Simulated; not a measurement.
Species: Co4+. Configuration: [Ar] 3d5 (the NIST ground configuration). All-electron calculation, scalar-relativistic Kohn-Sham, r2SCAN, spin-polarised, spherical densities, finite nucleus; open shells are filled with parallel spins first; meta-GGA in the generalised Kohn-Sham scheme; Fermi nuclear charge, rms radius 3.7875 fm. Program: a radial shooting solver on a logarithmic mesh with Libxc functionals.

Normalised radial functions P(r) = r R(r), r in bohr:

```
   r/bohr * 3s down (the largest magnitude, 1.27, reaches the edge; | marks zero)
 0.004593                             |  *
 0.005934                             |   *
 0.007726                             |   *
 0.009981                             |    *
  0.01289                             |     *
  0.01665                             |      *
  0.02169                             |       *
  0.02801                             |       *
  0.03618                             |       *
  0.04712                             |     *
  0.06086                             |  *
  0.07862                            *|
   0.1016                      *      |
   0.1322                 *           |
   0.1708               *             |
   0.2207                 *           |
   0.2873                         *   |
   0.3712                             |        *
   0.4794                             |                    *
   0.6193                             |                          *
   0.8064                             |                        *
    1.042                             |                 *
    1.346                             |        *
    1.752                             |  *
    2.263                             |*
    2.924                             *
    3.777                             *
    4.918                             *
    6.353                             *
```

3s down: eigenvalue -160.76 eV, 2 radial nodes at r = 0.0731, 0.313 bohr, <r> = 0.764 bohr, 90 % of the charge inside 1.14 bohr.

The calculation behind this took 0.2 s of wall time on one thread (processor not recorded).
